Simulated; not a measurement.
(1) Predict a relaxed structure of TiIMe3 (C3H9ITi), charge 0, singlet, at PBE-D4/def2-SVP.

## Answers

(1) 
Cartesian coordinates in Å:
```
Ti 0.143 0.505 -0.171
I 0.815 2.880 -0.971
C -1.522 -0.179 -1.157
H -2.368 0.527 -1.015
H -1.794 -1.174 -0.739
H -1.303 -0.280 -2.243
C -0.281 0.480 1.838
H 0.610 0.801 2.420
H -0.558 -0.559 2.124
H -1.130 1.164 2.055
C 1.647 -0.853 -0.494
H 2.546 -0.571 0.095
H 1.908 -0.885 -1.574
H 1.288 -1.855 -0.168
```
Point group C3v (tolerance 0.1 Å). The metal has 4 neighbours: I 2.59 Å, C 2.05 Å, C 2.05 Å, C 2.05 Å. This is one stationary point.

In the def2 sets I takes a core potential; there is no spin–orbit coupling.

Time and hardware: the PBE-D4/def2-SVP relaxation behind this (14 atoms in its input) took 16 s of wall time on 4 threads of Intel Xeon at 2.5 GHz. The host was shared with other jobs. The program was a development build.
